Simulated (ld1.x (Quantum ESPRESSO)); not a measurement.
**Building the PAW potential for radium (PBEsol, scalar-relativistic).**

| Item | Value |
| --- | --- |
| Element | Ra |
| Generator | ld1.x (Quantum ESPRESSO) 7.5 |
| Type | PAW |
| Functional | PBEsol |
| Relativity | scalar-relativistic |
| Frozen core | [Xe] 4f14 5d10 |
| Valence charge | 10 |
| Reference configuration | 6s2 6p6 6d0 7s1 7p0 (charge +1) |
| Partial waves | 6s (bound): rcut 2.25, rcutus 2.90 bohr; 7s (bound): rcut 2.25, rcutus 2.90 bohr; 6p (bound): rcut 2.95, rcutus 3.90 bohr; 7p (bound, empty): rcut 2.95, rcutus 3.90 bohr; 6d (bound, empty): rcut 3.55, rcutus 4.00 bohr; 6d channel at 1.05 Ry: rcut 3.55, rcutus 4.00 bohr; 5f channel at 0.15 Ry: rcut 2.85, rcutus 3.25 bohr; 5f channel at 1.5 Ry: rcut 2.85, rcutus 3.25 bohr |
| Local potential | all-electron potential smoothed inside 2.35 bohr (lloc = -2) |
| Core correction | Bessel-smoothed model core inside 2.95 bohr |
| Augmentation charge | BESSEL, radius 2.20 bohr |

All-electron outer shells of the reference configuration (PBEsol, scalar-relativistic, ld1.x):

```tsv
shell	level (eV)	outermost node (bohr)	outermost maximum (bohr)
5d	-74.91	0.46	0.88
6s	-40.73	0.86	1.51
6p	-22.24	0.98	1.84
7s	-7.71	1.98	3.80
6d	-6.13	1.22	2.82
7p	-4.62	2.50	5.07
```

Does the generator finish with these settings?

Yes, a potential is produced and its reference levels are reproduced.

Is the overlap operator S = 1 + Σ q|β⟩⟨β| positive definite (Bessel basis up to 400 Ry)?

No: its lowest eigenvalue is -0.140, in the p channel, so the generalised eigenproblem breaks down once the basis is large enough.

Tests: 6s2 6p6 6d0 7s2 7p0; 6s2 6p6 6d0 7s0 7p0; 6s2 6p6 6d0 7s1.5 7p0; 6s2 6p6 6d1 7s1 7p0; 6s2 6p6 6d0 7s0 7p1; 6s2 6p6 6d1 7s0 7p0; 6s2 6p6 6d0 7s0 7p2. Which has the largest error in its energy relative to the reference configuration, and how large is it?

6s2 6p6 6d0 7s0 7p2, with +54 meV (all-electron minus pseudo) on -0.62 eV.

The ghost test of this file was not conclusive. Its overlap operator is not positive definite in a basis up to 400 Ry (lowest eigenvalue p -0.14), so the file is unfit for use: the generalised eigenproblem breaks down once the basis is large enough, and its test numbers describe a broken file.

The calculation behind this needed 7.5 s on one thread (processor not recorded).
